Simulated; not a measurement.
PBE against PBE0 for HfF3Cl, multiplicity 1. Each level is taken at its own relaxed geometries (where no basis is named, def2-TZVP with def2 ECPs; DFT functionals carry a dispersion term only where D3 is named).

The structure compared is the lowest at PBE0 among those that both levels reach and that pass the checks made (modes over 15 cm⁻¹, clear bonding, no singlet with degenerate open orbitals and, where defined, T1 under 0.022 for singlets or 0.03 for open shells and <S²> within 0.1 of the pure value). Its geometry at PBE0:

```xyz
5

Hf     0.0001     0.0000    -0.0770
Cl    -0.0001     0.0000     2.2626
F      1.7756     0.0000    -0.7286
F     -0.8878     1.5377    -0.7285
F     -0.8878    -1.5377    -0.7285
```
Charge 0, spin multiplicity 1.

```tsv
quantity	PBE	PBE0	PBE − PBE0
mean Cl–Hf bond (Å)	2.350	2.340	+0.010
mean F–Hf bond (Å)	1.906	1.891	+0.015
highest mode (cm⁻¹)	649	675	-26
harmonic zero-point energy (kcal/mol)	4.33	4.48	-0.14
```

The ab initio and DFT runs are restricted. Only some starts were tried; other isomers or loose complexes may lie lower. Modes are matched by rank, not by symmetry. 

PBE0 is itself an approximate functional, so these are differences between two approximations. Differences are taken before rounding.
Like structures have the same bonds, angles within 12° and torsions within 30°; open shells and d-metal species must also agree within 0.045 Å and 12 % in the top mode, and such a diatomic may not be both longer by over 0.015 Å and stiffer by over 3 % at one level, to screen out the grossest mismatches of electronic state.
Spin–orbit coupling is left out, which matters for heavy atoms.
Bonds are judged by distance (1.2 times the sum of covalent radii, 1.32 for bridging hydrogen, 1.5 where pieces are held stiffly; atoms across a flat four-ring of two O, N, S or halogen bridges, and doubly bridged s-block atoms, are not joined).
